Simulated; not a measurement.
Molecular dynamics of CH10FNSi

Input file:

```yaml
crystal:
  periodic: [false, false, false]
  atoms:
    - { symbol: Si, position_ang: [-0.9337, -0.3767, -0.26] }
    - { symbol: C, position_ang: [0.0812, -0.3481, 1.6643] }
    - { symbol: H, position_ang: [-0.1823, -1.6328, -0.5811] }
    - { symbol: H, position_ang: [-2.2849, -0.9435, -0.4604] }
    - { symbol: H, position_ang: [-1.3899, 1.0258, 0.0062] }
    - { symbol: H, position_ang: [1.2389, 0.8168, -0.9587] }
    - { symbol: "N", position_ang: [0.2465, 0.4974, -1.7908] }
    - { symbol: H, position_ang: [0.9156, 0.2999, 0.7539] }
    - { symbol: F, position_ang: [1.7643, 0.8843, 0.1259] }
    - { symbol: H, position_ang: [0.0975, 0.5174, 2.3287] }
    - { symbol: H, position_ang: [0.8752, -1.0459, 1.9355] }
    - { symbol: H, position_ang: [-0.8256, -0.8729, 1.9537] }
    - { symbol: H, position_ang: [0.5518, -0.1418, -2.5065] }
    - { symbol: H, position_ang: [-0.1547, 1.32, -2.2107] }
magnetization:
  spin_polarized: true
basis:
  gaussian: { orbitals: "6-31G" }
hamiltonian:
  xc: hf
md:
  timestep: 0.5
  n_steps: 150
  ensemble: nve
  temperature: 100.0
  initial_velocities: maxwell_boltzmann
  seed: 617102
```

Run as:

```bash
$ dft run input.yaml --threads 1 --pin off --max-ram 2048MiB --backend cpu --events-out ev --progress --plain --runs-dir out
```

It starts from a rough guess of a transition structure, not a stationary point.

Output, in part (one step line in 3, the closing report, with atoms numbered from 0):

```
md step     0: t =     0.00 fs  T =   100.0 K  F+E_penalty+E_count = -13230.87047312 eV  E_kin = 0.155112 eV  conserved = -13230.71536112 eV  (33 SCF iters)
md step     3: t =     1.50 fs  T =   227.4 K  F+E_penalty+E_count = -13231.06729597 eV  E_kin = 0.352735 eV  conserved = -13230.71456083 eV  (26 SCF iters)
md step     6: t =     3.00 fs  T =   497.0 K  F+E_penalty+E_count = -13231.48933181 eV  E_kin = 0.770904 eV  conserved = -13230.71842751 eV  (26 SCF iters)
md step     9: t =     4.50 fs  T =   536.5 K  F+E_penalty+E_count = -13231.56420907 eV  E_kin = 0.832131 eV  conserved = -13230.73207801 eV  (31 SCF iters)
md step    12: t =     6.00 fs  T =   284.8 K  F+E_penalty+E_count = -13231.14672063 eV  E_kin = 0.441782 eV  conserved = -13230.70493853 eV  (26 SCF iters)
md step    15: t =     7.50 fs  T =   788.8 K  F+E_penalty+E_count = -13231.95973919 eV  E_kin = 1.223448 eV  conserved = -13230.73629098 eV  (32 SCF iters)
md step    18: t =     9.00 fs  T =   439.2 K  F+E_penalty+E_count = -13231.39251616 eV  E_kin = 0.681259 eV  conserved = -13230.71125721 eV  (24 SCF iters)
md step    21: t =    10.50 fs  T =   483.3 K  F+E_penalty+E_count = -13231.46978151 eV  E_kin = 0.749636 eV  conserved = -13230.72014542 eV  (25 SCF iters)
md step    24: t =    12.00 fs  T =   672.9 K  F+E_penalty+E_count = -13231.76137794 eV  E_kin = 1.043724 eV  conserved = -13230.71765368 eV  (25 SCF iters)
md step    27: t =    13.50 fs  T =   857.4 K  F+E_penalty+E_count = -13232.05513271 eV  E_kin = 1.329952 eV  conserved = -13230.72518075 eV  (32 SCF iters)
md step    30: t =    15.00 fs  T =   653.7 K  F+E_penalty+E_count = -13231.72735952 eV  E_kin = 1.014033 eV  conserved = -13230.71332674 eV  (31 SCF iters)
md step    33: t =    16.50 fs  T =  1088.0 K  F+E_penalty+E_count = -13232.42254162 eV  E_kin = 1.687598 eV  conserved = -13230.73494321 eV  (31 SCF iters)
md step    36: t =    18.00 fs  T =  1043.2 K  F+E_penalty+E_count = -13232.34062460 eV  E_kin = 1.618093 eV  conserved = -13230.72253144 eV  (31 SCF iters)
md step    39: t =    19.50 fs  T =   908.4 K  F+E_penalty+E_count = -13232.13417934 eV  E_kin = 1.409078 eV  conserved = -13230.72510101 eV  (25 SCF iters)
md step    42: t =    21.00 fs  T =   955.1 K  F+E_penalty+E_count = -13232.19960829 eV  E_kin = 1.481412 eV  conserved = -13230.71819626 eV  (25 SCF iters)
md step    45: t =    22.50 fs  T =  1013.4 K  F+E_penalty+E_count = -13232.29161903 eV  E_kin = 1.571955 eV  conserved = -13230.71966384 eV  (25 SCF iters)
md step    48: t =    24.00 fs  T =  1017.4 K  F+E_penalty+E_count = -13232.30262900 eV  E_kin = 1.578178 eV  conserved = -13230.72445133 eV  (33 SCF iters)
md step    51: t =    25.50 fs  T =  1145.9 K  F+E_penalty+E_count = -13232.50665027 eV  E_kin = 1.777433 eV  conserved = -13230.72921759 eV  (30 SCF iters)
md step    54: t =    27.00 fs  T =  1106.5 K  F+E_penalty+E_count = -13232.43064029 eV  E_kin = 1.716248 eV  conserved = -13230.71439261 eV  (24 SCF iters)
md step    57: t =    28.50 fs  T =  1173.9 K  F+E_penalty+E_count = -13232.55233270 eV  E_kin = 1.820805 eV  conserved = -13230.73152760 eV  (31 SCF iters)
md step    60: t =    30.00 fs  T =   948.7 K  F+E_penalty+E_count = -13232.18531936 eV  E_kin = 1.471617 eV  conserved = -13230.71370206 eV  (25 SCF iters)
md step    63: t =    31.50 fs  T =  1092.1 K  F+E_penalty+E_count = -13232.41084093 eV  E_kin = 1.693981 eV  conserved = -13230.71686011 eV  (27 SCF iters)
md step    66: t =    33.00 fs  T =  1400.3 K  F+E_penalty+E_count = -13232.90387524 eV  E_kin = 2.172108 eV  conserved = -13230.73176728 eV  (31 SCF iters)
md step    69: t =    34.50 fs  T =  1273.9 K  F+E_penalty+E_count = -13232.70186702 eV  E_kin = 1.976036 eV  conserved = -13230.72583093 eV  (30 SCF iters)
md step    72: t =    36.00 fs  T =  1360.5 K  F+E_penalty+E_count = -13232.82852950 eV  E_kin = 2.110284 eV  conserved = -13230.71824571 eV  (23 SCF iters)
md step    75: t =    37.50 fs  T =  1549.4 K  F+E_penalty+E_count = -13233.13411393 eV  E_kin = 2.403259 eV  conserved = -13230.73085511 eV  (31 SCF iters)
md step    78: t =    39.00 fs  T =  1112.8 K  F+E_penalty+E_count = -13232.43737871 eV  E_kin = 1.726049 eV  conserved = -13230.71132934 eV  (27 SCF iters)
md step    81: t =    40.50 fs  T =  1285.0 K  F+E_penalty+E_count = -13232.70808145 eV  E_kin = 1.993169 eV  conserved = -13230.71491289 eV  (27 SCF iters)
md step    84: t =    42.00 fs  T =  1742.0 K  F+E_penalty+E_count = -13233.44147411 eV  E_kin = 2.702119 eV  conserved = -13230.73935523 eV  (30 SCF iters)
md step    87: t =    43.50 fs  T =  1247.8 K  F+E_penalty+E_count = -13232.64541567 eV  E_kin = 1.935556 eV  conserved = -13230.70986011 eV  (30 SCF iters)
md step    90: t =    45.00 fs  T =  1669.2 K  F+E_penalty+E_count = -13233.32765066 eV  E_kin = 2.589175 eV  conserved = -13230.73847603 eV  (24 SCF iters)
md step    93: t =    46.50 fs  T =  1697.3 K  F+E_penalty+E_count = -13233.35707886 eV  E_kin = 2.632647 eV  conserved = -13230.72443156 eV  (25 SCF iters)
md step    96: t =    48.00 fs  T =  1317.2 K  F+E_penalty+E_count = -13232.75359779 eV  E_kin = 2.043178 eV  conserved = -13230.71041931 eV  (27 SCF iters)
md step    99: t =    49.50 fs  T =  1676.1 K  F+E_penalty+E_count = -13233.31691788 eV  E_kin = 2.599901 eV  conserved = -13230.71701649 eV  (26 SCF iters)
md step   102: t =    51.00 fs  T =  2103.1 K  F+E_penalty+E_count = -13234.00888189 eV  E_kin = 3.262138 eV  conserved = -13230.74674343 eV  (29 SCF iters)
md step   105: t =    52.50 fs  T =  1484.6 K  F+E_penalty+E_count = -13232.99877648 eV  E_kin = 2.302775 eV  conserved = -13230.69600111 eV  (24 SCF iters)
md step   108: t =    54.00 fs  T =  2071.5 K  F+E_penalty+E_count = -13233.95395494 eV  E_kin = 3.213086 eV  conserved = -13230.74086905 eV  (30 SCF iters)
md step   111: t =    55.50 fs  T =  1807.4 K  F+E_penalty+E_count = -13233.52425137 eV  E_kin = 2.803564 eV  conserved = -13230.72068727 eV  (27 SCF iters)
md step   114: t =    57.00 fs  T =  1461.9 K  F+E_penalty+E_count = -13232.97779273 eV  E_kin = 2.267509 eV  conserved = -13230.71028407 eV  (27 SCF iters)
md step   117: t =    58.50 fs  T =  1851.7 K  F+E_penalty+E_count = -13233.59567558 eV  E_kin = 2.872238 eV  conserved = -13230.72343736 eV  (25 SCF iters)
md step   120: t =    60.00 fs  T =  1872.3 K  F+E_penalty+E_count = -13233.64334284 eV  E_kin = 2.904093 eV  conserved = -13230.73924998 eV  (31 SCF iters)
md step   123: t =    61.50 fs  T =  1509.5 K  F+E_penalty+E_count = -13233.05810007 eV  E_kin = 2.341350 eV  conserved = -13230.71675036 eV  (23 SCF iters)
md step   126: t =    63.00 fs  T =  1873.4 K  F+E_penalty+E_count = -13233.63693261 eV  E_kin = 2.905933 eV  conserved = -13230.73099931 eV  (32 SCF iters)
md step   129: t =    64.50 fs  T =  1600.2 K  F+E_penalty+E_count = -13233.20098426 eV  E_kin = 2.482151 eV  conserved = -13230.71883345 eV  (26 SCF iters)
md step   132: t =    66.00 fs  T =  1471.2 K  F+E_penalty+E_count = -13232.99313044 eV  E_kin = 2.282009 eV  conserved = -13230.71112172 eV  (27 SCF iters)
md step   135: t =    67.50 fs  T =  1949.6 K  F+E_penalty+E_count = -13233.75547862 eV  E_kin = 3.024055 eV  conserved = -13230.73142342 eV  (30 SCF iters)
md step   138: t =    69.00 fs  T =  1820.7 K  F+E_penalty+E_count = -13233.54021575 eV  E_kin = 2.824104 eV  conserved = -13230.71611223 eV  (30 SCF iters)
md step   141: t =    70.50 fs  T =  1943.8 K  F+E_penalty+E_count = -13233.74730876 eV  E_kin = 3.015041 eV  conserved = -13230.73226790 eV  (30 SCF iters)
md step   144: t =    72.00 fs  T =  1976.6 K  F+E_penalty+E_count = -13233.78934157 eV  E_kin = 3.065950 eV  conserved = -13230.72339127 eV  (25 SCF iters)
md step   147: t =    73.50 fs  T =  1824.6 K  F+E_penalty+E_count = -13233.54938762 eV  E_kin = 2.830246 eV  conserved = -13230.71914186 eV  (27 SCF iters)
md step   150: t =    75.00 fs  T =  1807.7 K  F+E_penalty+E_count = -13233.51992517 eV  E_kin = 2.803950 eV  conserved = -13230.71597477 eV  (33 SCF iters)
Total energy: -13233.51992517 eV, -486.3228872479 hartree
Atom 0 at    -0.884412    -0.452364     0.247958 Å, force     1.274859    -0.063786     1.385329 eV/Å
Atom 1 at    -0.679052    -0.859830     2.179542 Å, force    -2.396050    -0.202199    -0.488442 eV/Å
Atom 2 at     0.167049    -1.220276    -0.466918 Å, force     0.031363     0.008260    -0.213927 eV/Å
Atom 3 at    -2.194779    -0.830384    -0.262733 Å, force    -0.676158    -0.227587    -0.101654 eV/Å
Atom 4 at    -0.694642     0.995068     0.099398 Å, force     0.033239     0.452461    -0.307940 eV/Å
Atom 5 at     0.580650     0.865466    -2.602274 Å, force    -2.123916    -0.557965    -3.218734 eV/Å
Atom 6 at    -0.060315     0.647546    -3.473089 Å, force     2.075044     1.510763    -1.185597 eV/Å
Atom 7 at     2.911130     1.368884     1.305758 Å, force    -2.103165    -0.781621    -3.602995 eV/Å
Atom 8 at     2.412360     1.183823     0.435974 Å, force     2.083198     0.762943     3.580480 eV/Å
Atom 9 at    -0.853777     0.017692     2.825528 Å, force     0.571978    -0.479392    -0.499968 eV/Å
Atom 10 at     0.208973    -1.411144     2.425738 Å, force     0.361707     0.204400     0.038807 eV/Å
Atom 11 at    -1.549805    -1.527786     2.377769 Å, force     0.810137     0.320871     0.161761 eV/Å
Atom 12 at     0.430610     0.022432    -4.206922 Å, force    -1.240173     1.710155     2.399241 eV/Å
Atom 13 at    -0.429100     1.537111    -3.994313 Å, force     1.297940    -2.657303     2.053638 eV/Å
Dipole moment:     0.562436     0.290270     0.269398 e Å
```

All steps were run. The conserved energy stayed within 2.2 meV per atom of its start (net change -0.044 meV per atom), so there is no drift, though single steps change it by up to 28 meV in the whole system, a sign of fast motions only just resolved. The system heated up, since it started high on the potential surface and ran downhill. A run of 0.075 ps of so small a system gives no equilibrium averages. The orbitals stay closed-shell, which can raise the energy where a bond breaks towards radicals; this wasn't checked here. Limits of this set-up: no polarisation functions.

The step under study would form Si1–N7, H6–F9, C2–H8 and break Si1–C2, H6–N7, H8–F9. These pairs go: Si1–N7 2.12 → 3.97 Å, H6–F9 1.21 → 3.56 Å, C2–H8 1.39 → 4.32 Å, Si1–C2 2.18 → 1.98 Å, H6–N7 1.33 → 1.10 Å, H8–F9 1.21 → 1.02 Å. In the last frame they stand as before the step (other bonds may differ from the relaxed reactants and products). It ends as CH6Si + FH + H3N. Pairs count as bonded within 1.25 times the sum of covalent radii (0.12 Å more for H–H).

Last frame:

```xyz
14
Properties=species:S:1:pos:R:3
Si -0.884 -0.452 0.248
C -0.679 -0.860 2.179
H 0.167 -1.220 -0.467
H -2.195 -0.830 -0.263
H -0.695 0.995 0.099
H 0.581 0.866 -2.602
N -0.060 0.647 -3.473
H 2.911 1.369 1.306
F 2.412 1.184 0.436
H -0.854 0.018 2.825
H 0.209 -1.411 2.426
H -1.550 -1.528 2.378
H 0.431 0.022 -4.207
H -0.429 1.537 -3.994
```

Time of the run: 3 min on 1 thread of Intel(R) Xeon(R) 6975P-C (Granite Rapids), on a shared host, peak memory 0.16 GiB.
